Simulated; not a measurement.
A set of 12 reactions (hydrolysis), with CCSD(T)/CBS values in kJ/mol:

```
                                                                                      reaction      ΔE
                                                           `CCB(O)Br` + H₂O → `OB(O)Br` + `CC`  -120.8
                                                                 `BBCBI` + H₂O → `BBO` + `CBI`  -102.0
                                             `C#CB[SiH2][SeH]` + H₂O → `C#CBO` + `[SiH3][SeH]`  -143.1
                                           `[SiH3]C[SiH2][TeH]` + H₂O → `OC[SiH2][TeH]` + SiH₄   127.5
                                             `OC(O)(F)O[SiH3]` + H₂O → `OC(O)(O)O[SiH3]` + H–F    -1.0
                                   `CB[SiH2][SiH2][AlH2]` + H₂O → `O[SiH2][AlH2]` + `CB[SiH3]`   -44.8
                                                          `NB(O)[TeH]` + H₂O → `NB(O)O` + H₂Te   -71.4
                            `[CH3][Ge]([F])([F])[Cl]` + H₂O → `[CH3][Ge]([OH])([F])[Cl]` + H–F    19.9
                                    `[NH2][AlH][SiH2][TeH]` + H₂O → `[NH2][AlH][SiH2]O` + H₂Te     6.6
`[SiH3][SiH2][SiH2][SiH2][GeH2][SiH3]` + H₂O → `[OH][GeH2][SiH3]` + `[SiH3][SiH2][SiH2][SiH3]`    25.6
                                                   `O[Si](O)(F)F` + H₂O → `O[Si](O)(O)F` + H–F    38.6
                                                              `C#CBCO` + H₂O → `C#CBO` + CH₃OH  -129.0
```

Gas-phase electronic energies from the program, PBE0-D4/def2-TZVP geometries. CCSD(T)/CBS adds triple-zeta CCSD(T) − MP2 to the extrapolated MP2 energy (def2 sets, frozen cores). This one scheme is used for every species. DFT in def2-TZVPP. B3LYP here is the variant with VWN-RPA as its local correlation; programs differ in this. Elements past krypton have def2 core potentials. For Br, Ge, I, Se, Te outer-core shells are correlated without core-valence functions, which leaves a few kJ/mol of doubt a bond. Scalar relativity is left out up to krypton. Each species was taken in one conformer, which may not be the lowest. Close contacts that the SMILES don't draw, and that count in the energies: Se···B 2.28 Å in `C#CB[SiH2][SeH]`.

Problem. Give the mean, mean absolute and largest difference (level minus CCSD(T)/CBS, kJ/mol) for: PBE-D4, r2SCAN-D4, B3LYP-D4, ωB97X-V, PBE, r2SCAN, B3LYP, HF/def2-TZVPP, MP2/def2-TZVPP, SCS-MP2/def2-TZVPP, CCSD/def2-TZVPP, CCSD(T)/def2-TZVPP, MP2/CBS(def2), CCSD/CBS(def2). (An estimate is asked.)

Solution. The program gave:
```tsv
level	mean	mean absolute	largest
PBE-D4	4.2	7.4	24.9
r2SCAN-D4	-2.0	5.8	-11.2
B3LYP-D4	-6.1	7.6	-15.1
ωB97X-V	-6.6	8.3	-14.7
PBE	-0.7	7.1	-21.0
r2SCAN	-3.4	6.6	-12.7
B3LYP	-14.0	17.1	-30.7
HF/def2-TZVPP	-26.1	30.1	-73.1
MP2/def2-TZVPP	-1.5	3.5	6.1
SCS-MP2/def2-TZVPP	-8.1	8.1	-19.0
CCSD/def2-TZVPP	-7.7	8.0	-13.1
CCSD(T)/def2-TZVPP	-4.5	4.5	-8.9
MP2/CBS(def2)	3.0	4.5	11.7
CCSD/CBS(def2)	-3.1	3.7	-10.3
```

The largest T1 diagnostic in the set is 0.015, for `C#CBO` (customary mark 0.02).

CCSD(T)/CBS is a level of theory with its own doubt, and the functionals carry their triple-zeta basis error, so these figures describe this set and don't rank the functionals.

Wall-clock times of runs on species here (2 to 20 atoms): PBE-D4/def2-TZVPP single point (33 runs), 0.2 to 6.5 s each on 2 to 4 threads, plus one NVIDIA H100 GPU for one of the runs; PBE0-D4/def2-TZVPP single point (33 runs), 0.15 to 12 s each on 2 to 4 threads, plus one NVIDIA H100 GPU for one of the runs; r2SCAN-D4/def2-TZVPP single point (33 runs), 0.45 to 28 s each on 2 to 4 threads, plus one NVIDIA H100 GPU for one of the runs; wB97X-V/def2-TZVPP single point (33 runs), 0.4 to 15 s each on 2 to 4 threads, plus one NVIDIA H100 GPU for one of the runs; CCSD(T)/def2-TZVPP single point (33 runs), 0.25 s to 20 min each on 2 to 4 threads, plus one NVIDIA H100 GPU for 3 of the runs; PBE0-D4/def2-TZVP vibrational analysis (27 runs), 0.8 s to 5.3 min each on 2 to 4 threads, plus one NVIDIA H100 GPU for one of the runs. They ran on various AMD EPYC, Arm Neoverse and Intel Xeon processors (where recorded). Some hosts and some GPUs were shared, so the times are rough. The program was a development build.
